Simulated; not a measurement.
The cluster BC₃, relaxed as a quartet with UKS PBE-D4/def2-TZVP, starting from the PBE-D4/def2-TZVP geometry of the neutral doublet. Force threshold 0.02 eV/Å.

The relaxation made no stability test and no search for a lower SCF solution. The structure comes from a short search, and lower isomers may exist.

Start:

```xyz
4

B     1.081    1.503    0.804
C    -0.355   -0.497   -0.265
C     0.330    0.474    0.250
C    -1.056   -1.480   -0.789
```

Question: Estimate the energy that the relaxation releases and the steps that it takes.

Answer: 0.00 eV, in 4 steps; 2.6 s on 4 threads of Arm Neoverse V1 on a shared host. No frequencies were taken in this run, so the end may be a saddle point.

Question: Does the start keep its bonding and symmetry?

Answer: By distances, no bond broke or formed. The bond that changes most is B1–C3, from 1.39 to 1.39 Å (atoms count from 1). Point group C∞v at the start, C∞v at the end, both within 0.05 Å.

Question: Predict the relaxed structure.

Answer: 
```xyz
4

B     1.0785    1.5070    0.8045
C    -0.3557   -0.4969   -0.2653
C     0.3341    0.4671    0.2493
C    -1.0570   -1.4771   -0.7885
```
Bond lengths: 2 × C–C 1.29 to 1.31 Å; 1 × B–C 1.39 Å.
